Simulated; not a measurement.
A set of 12 reactions (ligand exchange), with CCSD(T)/CBS values in kJ/mol:

```json
{"reaction": "`N=C[SiH2][SiH2]N` + `[OH][GeH3]` → `N[SiH2][O][GeH3]` + `N=C[SiH3]`", "ΔE": "-116.8"}
{"reaction": "`[Cl][SnH]([Cl])[Br]` + CH₃SH → `C[S][SnH]([Cl])[Cl]` + HBr", "ΔE": "30.8"}
{"reaction": "`CBBN` + H–F → `NBBF` + CH₄", "ΔE": "-137.3"}
{"reaction": "`O[SiH](Cl)[Si](O)(O)O` + CH₃OH → `CO[SiH](O)Cl` + `O[SiH](O)O`", "ΔE": "-134.7"}
{"reaction": "`F[SiH2][SnH]1[CH2][S]1` + `CBO` → `CBO[SiH2]F` + `[CH2]1[S][SnH2]1`", "ΔE": "-73.4"}
{"reaction": "`N[Si](N)(F)F` + HCl → `N[Si](F)(F)Cl` + NH₃", "ΔE": "-20.1"}
{"reaction": "`C=[CH][In]([F])[Cl]` + `CC(C)(C)O` → `CC(C)(C)[O][In]([F])[Cl]` + `C=C`", "ΔE": "-29.2"}
{"reaction": "`N#CN[SiH2]O` + `BN` → `BN[SiH2]O` + `N#CN`", "ΔE": "13.8"}
{"reaction": "`CN(C)BF` + `[OH][GeH3]` → `FB[O][GeH3]` + `CNC`", "ΔE": "-8.0"}
{"reaction": "`ClB1CCO1` + NH₃ → `NB1CCO1` + HCl", "ΔE": "-13.0"}
{"reaction": "`C[O][SnH]([Cl])[Cl]` + CH₃SH → `C[S][SnH]([Cl])[Cl]` + CH₃OH", "ΔE": "-39.8"}
{"reaction": "`C[SiH2][SiH](F)Cl` + H–F → `F[SiH](F)Cl` + `C[SiH3]`", "ΔE": "-155.8"}
```

Program: an electronic-structure code. Geometries: PBE0-D4/def2-TZVP. ΔE: electronic, gas phase. CCSD(T)/CBS is the MP2 limit (def2-TZVPP, def2-QZVPP) plus CCSD(T) − MP2 in def2-TZVPP, frozen cores. This one scheme is used for every species. Functionals use def2-TZVPP. B3LYP here is the variant with VWN-RPA as its local correlation; programs differ in this. Elements past krypton have def2 core potentials. For Br, Ge, In, Sn outer-core shells are correlated without core-valence functions, which leaves a few kJ/mol of doubt a bond. Scalar relativity is left out up to krypton. Each species was taken in one conformer, which may not be the lowest.

(1) Give the mean, mean absolute and largest difference (level minus CCSD(T)/CBS, kJ/mol) for: PBE0-D4, B3LYP-D4, ωB97X-V, B2PLYP, r2SCAN, PBE0, B3LYP, HF/def2-TZVPP, MP2/def2-TZVPP, HF/def2-QZVPP, SCS-MP2/def2-QZVPP, HF/CBS(def2), MP2/CBS(def2), CCSD/CBS(def2). (An estimate is asked.)

The largest T1 diagnostic in the set is 0.015, for `CC(C)(C)[O][In]([F])[Cl]` (customary mark 0.02).

CCSD(T)/CBS is a level of theory with its own doubt, and the functionals carry their triple-zeta basis error, so these figures describe this set and don't rank the functionals.

Results:

(1) The program gave:
```tsv
level	mean	mean absolute	largest
PBE0-D4	5.9	8.3	18.9
B3LYP-D4	0.5	2.9	7.4
ωB97X-V	0.5	3.1	6.5
B2PLYP	-1.9	4.8	-11.4
r2SCAN	0.6	3.0	5.8
PBE0	5.4	7.2	17.9
B3LYP	-0.3	5.2	13.5
HF/def2-TZVPP	-9.8	17.2	-33.3
MP2/def2-TZVPP	-2.1	3.6	-8.7
HF/def2-QZVPP	-10.6	18.2	-36.1
SCS-MP2/def2-QZVPP	-3.4	4.6	-12.0
HF/CBS(def2)	-10.7	18.3	-36.5
MP2/CBS(def2)	-1.2	3.3	-7.2
CCSD/CBS(def2)	-1.0	2.5	-4.5
```

Wall times of runs on species here (2 to 17 atoms): PBE0-D4/def2-TZVPP single point (41 runs), 0.15 to 12 s each on 2 to 4 threads, plus one NVIDIA H100 GPU for 2 of the runs; wB97X-V/def2-TZVPP single point (41 runs), 0.4 to 51 s each on 2 to 4 threads, plus one NVIDIA H100 GPU for 2 of the runs; PBE0-D4/def2-TZVP relaxation (41 runs), 0.65 s to 3.2 min each on 2 to 4 threads, plus one NVIDIA H100 GPU for 4 of the runs; PBE0-D4/def2-TZVP vibrational analysis (31 runs), 1.2 s to 6.4 min each on 2 to 4 threads, plus one NVIDIA H100 GPU for one of the runs. They ran on various AMD EPYC, Arm Neoverse and Intel Xeon processors (where recorded). Some hosts and some GPUs were shared, so the times are rough. The program was a development build.
